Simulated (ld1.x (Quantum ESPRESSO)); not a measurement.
# Logarithmic derivatives: protactinium (Pa), ultrasoft

ld1.x (Quantum ESPRESSO) 7.5 input, shortened:

```
&input
   title='Pa', zed=91., rel=1, dft='PZ', iswitch=3,
   config='[Rn] 5f2 6d1 7s1 7p1'
 /
 &inputp
   pseudotype=3, tm=.true., lloc=-2, rcloc=4.75,
   nlcc=.true., new_core_ps=.true., rcore=0.85,
   which_augfun='PSQ', rmatch_augfun_nc=.true.
 /
8
6S  1  0   2.00   0.00  2.40  2.65  0.0
7S  2  0   1.00   0.00  2.40  2.65  0.0
6P  2  1   6.00   0.00  2.50  3.20  0.0
7P  3  1   1.00   0.00  2.50  3.20  0.0
6D  3  2   1.00   0.00  3.80  4.75  0.0
6D  3  2   0.00   0.05  3.80  4.75  0.0
5F  4  3   2.00   0.00  1.05  1.20  0.0
5F  4  3   0.00   0.85  1.05  1.20  0.0
 &test
   configts(1)='5f2 6s2 6p6 6d1 7s1 7p1'
 /
```

The phase is arctan(r·u′/u) with u = r·R(r), unwrapped; energies in Ry, scanned from -5 to 5 Ry. A pole is an energy at which the radial function vanishes at the test radius. The pseudo phase is shifted by a multiple of π to meet the all-electron one at the reference energy, and phase errors are pseudo minus all-electron; the curves can meet again beyond the range given. Levels narrower than the energy grid can be missing from the lists of poles.

For each channel, where are the poles, and over which energies does the pseudopotential scatter like the atom?

```csv
channel,radius (bohr),reference energy (Ry),"poles, all-electron","poles, pseudo",unbroken range about the reference energy with phases within 0.05 rad,phase error 1 Ry above the reference energy (rad)
s,5.12,-0.38,"-0.13, 2.05","-0.13, 2.16",below 0.6,+0.054
p,5.12,-0.14,"0.46, 2.88","0.47, 3.12",below 1.2,+0.009
d,5.12,-0.26,"-0.17, 1.49, 4.20","-0.17, 1.47, 4.63",below 2.5,-0.009
f,5.12,-0.28,"-0.27, 1.12, 3.18","-0.27, 1.12, 3.51",below 1.8,+0.000
```

Phases in the s channel:

```json
{"E (Ry)": "-5.00", "all-electron": "1.480", "pseudo": "1.480"}
{"E (Ry)": "-4.48", "all-electron": "1.474", "pseudo": "1.474"}
{"E (Ry)": "-3.96", "all-electron": "1.467", "pseudo": "1.468"}
{"E (Ry)": "-3.44", "all-electron": "1.459", "pseudo": "1.459"}
{"E (Ry)": "-2.92", "all-electron": "1.448", "pseudo": "1.448"}
{"E (Ry)": "-2.40", "all-electron": "1.433", "pseudo": "1.433"}
{"E (Ry)": "-1.88", "all-electron": "1.409", "pseudo": "1.409"}
{"E (Ry)": "-1.36", "all-electron": "1.366", "pseudo": "1.367"}
{"E (Ry)": "-0.84", "all-electron": "1.238", "pseudo": "1.238"}
{"E (Ry)": "-0.32", "all-electron": "-1.306", "pseudo": "-1.305"}
{"E (Ry)": "0.20", "all-electron": "-1.741", "pseudo": "-1.736"}
{"E (Ry)": "0.72", "all-electron": "-2.432", "pseudo": "-2.306"}
{"E (Ry)": "1.24", "all-electron": "-4.481", "pseudo": "-4.436"}
{"E (Ry)": "1.76", "all-electron": "-4.666", "pseudo": "-4.648"}
{"E (Ry)": "2.28", "all-electron": "-4.745", "pseudo": "-4.728"}
{"E (Ry)": "2.80", "all-electron": "-4.827", "pseudo": "-4.799"}
{"E (Ry)": "3.32", "all-electron": "-5.103", "pseudo": "-4.961"}
{"E (Ry)": "3.84", "all-electron": "-7.497", "pseudo": "-7.229"}
{"E (Ry)": "4.36", "all-electron": "-7.752", "pseudo": "-7.734"}
{"E (Ry)": "4.88", "all-electron": "-7.818", "pseudo": "-7.815"}
```

Cost: the run behind this needed 2.4 s of wall time on one thread (processor not recorded).
